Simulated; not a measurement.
Results of a calculation; reference values are marked as such.
All-electron atom: Cm II in [Hg] 5f7 6p5.75 7s2 6d0.25 (fractional occupations, a model configuration).

Level of theory: Dirac Kohn-Sham, PBE, spin-unpolarised, spherical densities, point nucleus; open shells are shared between the two j in proportion to 2j + 1 (a radial shooting solver on a logarithmic mesh with Libxc functionals).

Energy parts (eV):
part                       energy
total                  -853510.88
kinetic                1074959.82
electron-nucleus      -2229473.11
Hartree                 315105.36
exchange-correlation    -14102.96

Orbitals (lengths in bohr, moments of r in powers of bohr):
| orbital | occ. | eigenvalue (eV) | <r> | small-component weight |
|---|---|---|---|---|
| 1s1/2 | 2 | -128651.3 | 0.01278 | 1.41e-01 |
| 2s1/2 | 2 | -24430.65 | 0.05281 | 3.36e-02 |
| 2p1/2 | 2 | -23579.33 | 0.04253 | 3.37e-02 |
| 2p3/2 | 4 | -18834.71 | 0.05334 | 2.79e-02 |
| 3s1/2 | 2 | -6259.419 | 0.1378 | 1.16e-02 |
| 3p1/2 | 2 | -5874.424 | 0.1292 | 1.15e-02 |
| 3p3/2 | 4 | -4768.785 | 0.1486 | 9.84e-03 |
| 3d3/2 | 4 | -4173.618 | 0.1278 | 9.74e-03 |
| 3d5/2 | 6 | -3955.171 | 0.1334 | 9.33e-03 |
| 4s1/2 | 2 | -1643.230 | 0.2984 | 4.28e-03 |
| 4p1/2 | 2 | -1467.969 | 0.2961 | 4.17e-03 |
| 4p3/2 | 4 | -1173.525 | 0.3337 | 3.52e-03 |
| 4d3/2 | 4 | -899.0225 | 0.3287 | 3.30e-03 |
| 4d5/2 | 6 | -845.7480 | 0.3397 | 3.15e-03 |
| 4f5/2 | 6 | -484.3379 | 0.3250 | 2.81e-03 |
| 4f7/2 | 8 | -469.9542 | 0.3303 | 2.75e-03 |
| 5s1/2 | 2 | -380.8194 | 0.6136 | 1.43e-03 |
| 5p1/2 | 2 | -310.7064 | 0.6352 | 1.33e-03 |
| 5p3/2 | 4 | -237.4139 | 0.7149 | 1.10e-03 |
| 5d3/2 | 4 | -135.4288 | 0.7896 | 8.93e-04 |
| 5d5/2 | 6 | -124.4939 | 0.8172 | 8.41e-04 |
| 5f5/2 | 3 | -15.8123 | 1.198 | 4.25e-04 |
| 5f7/2 | 4 | -14.3989 | 1.234 | 4.05e-04 |
| 6s1/2 | 2 | -64.1610 | 1.343 | 3.54e-04 |
| 6p1/2 | 1.91667 | -43.3579 | 1.494 | 2.85e-04 |
| 6p3/2 | 3.83333 | -31.2861 | 1.738 | 2.10e-04 |
| 6d3/2 | 0.1 | -9.4295 | 2.627 | 8.83e-05 |
| 6d5/2 | 0.15 | -8.6565 | 2.774 | 7.85e-05 |
| 7s1/2 | 2 | -10.6760 | 3.453 | 5.22e-05 |

The highest occupied level is 6d5/2 at -8.657 eV. The density falls to 0.001 e/bohr^3 at r = 4.82 bohr. Summed over all electrons, <r^2> = 79.21 bohr^2, which gives a Langevin (diamagnetic) susceptibility term of -62.7 x 10^-6 cm^3/mol.

Run time: the calculation behind this needed 0.34 s on one thread (processor not recorded).
